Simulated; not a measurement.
Calculated with an electronic-structure code (gas phase, PBE0-D4/def2-TZVP geometries, no zero-point term in ΔE). CBS: MP2 limit from def2 TZ/QZ plus the TZ coupled-cluster correction, frozen cores. This one scheme is used for every species. Functionals use def2-TZVPP. def2 core potentials past Kr. For In outer-core shells are correlated without core-valence functions, which leaves a few kJ/mol of doubt a bond. One conformer a species, not always the lowest.

Reaction (cleavage of the In–Si bond): `[SiH3][InH2]` + `C[S][AlH][OH]` → `C[S][AlH][O][InH2]` + SiH₄

```json
{"level": "ωB97X-V", "ΔE (eV)": "-0.30"}
{"level": "BHLYP", "ΔE (eV)": "-0.30"}
```

(1) What does CCSD(T)/CBS give? (An estimate is asked.)

Largest T1 diagnostic among the species: 0.015.

## Answers

(1) The program gave: -0.35 eV. The listed levels differ from it by 0.05, 0.05 eV.

From r2SCAN to r2SCAN0 (25 % exact exchange), in def2-TZVPP and without D4, ΔE moves by +0.05 eV. Leaving LDA and LC-ωPBE aside and taking each functional with its dispersion term where it has one, the values, not all of them listed here, spread over 0.23 eV, from CAM-B3LYP-D4 to HSE06-D4. LDA lies +0.03 eV from PBE without D4. At CCSD(T), def2-SVP lies −0.10 eV from the extrapolated value and def2-TZVPP +0.02 eV.

CCSD(T)/CBS has its own doubt, a few kJ/mol and more with outer-core shells, so smaller differences from it don't rank the levels.

Wall-clock times of runs on species here (5 to 11 atoms): CCSD(T)/def2-SVP single point (4 runs), 0.15 to 6.5 s each; PBE0-D4/def2-TZVP vibrational analysis (4 runs), 9 s to 3 min each. They ran on 2 to 4 threads of Arm Neoverse V1 or Intel Xeon at 2.6 GHz (where recorded). Some hosts were shared with other jobs. The program was a development build.
